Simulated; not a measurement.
Species: Fm2+. Configuration: [Rn] 5f12. Method: Dirac Kohn-Sham, PBEsol, spin-unpolarised, spherical densities, finite nucleus; open shells are shared between the two j in proportion to 2j + 1; Fermi nuclear charge, rms radius 5.89 fm (estimated from 0.836 A^(1/3) + 0.57 fm); computed with a radial shooting solver on a logarithmic mesh with Libxc functionals.

Radial electron density D(r) = 4 pi r^2 rho(r):

```
   r/bohr * D(r) (the largest magnitude, 197, reaches the edge; | marks zero)
 0.002194 |                       *
 0.002534 |                          *
  0.00295 |                              *
 0.003406 |                                 *
 0.003966 |                                     *
  0.00458 |                                        *
 0.005289 |                                          *
 0.006158 |                                            *
 0.007111 |                                             *
 0.008279 |                                            *
 0.009561 |                                           *
  0.01104 |                                          *
  0.01285 |                                        *
  0.01485 |                                       *
  0.01728 |                                       *
  0.01996 |                                        *
  0.02305 |                                            *
  0.02683 |                                                *
  0.03099 |                                                    *
  0.03608 |                                                      *
  0.04167 |                                                     *
  0.04812 |                                                  *
  0.05602 |                                              *
  0.06469 |                                            *
  0.07471 |                                             *
  0.08698 |                                                  *
   0.1005 |                                                     *
   0.1169 |                                                    *
   0.1351 |                                              *
    0.156 |                                      *
   0.1816 |                                  *
   0.2097 |                                    *
   0.2441 |                                        *
   0.2819 |                                      *
   0.3256 |                               *
   0.3791 |                      *
   0.4378 |                *
   0.5096 |              *
   0.5886 |             *
   0.6797 |            *
   0.7913 |          *
   0.9139 |        *
    1.064 |      *
    1.229 |    *
    1.419 |   *
    1.652 | *
    1.908 | *
    2.221 |*
    2.565 *
    2.962 *
    3.448 *
    3.983 *
    4.636 *
    5.354 *
```

D(r) has 4 maxima, at r = 0.00746, 0.0373, 0.105, 0.254 bohr, and minima at 0.0160, 0.0652, 0.183 bohr, inside which lie 2.12, 10.76, 30.21 electrons.

Cost: the run behind this took 0.15 s of wall time on one thread (processor not recorded).
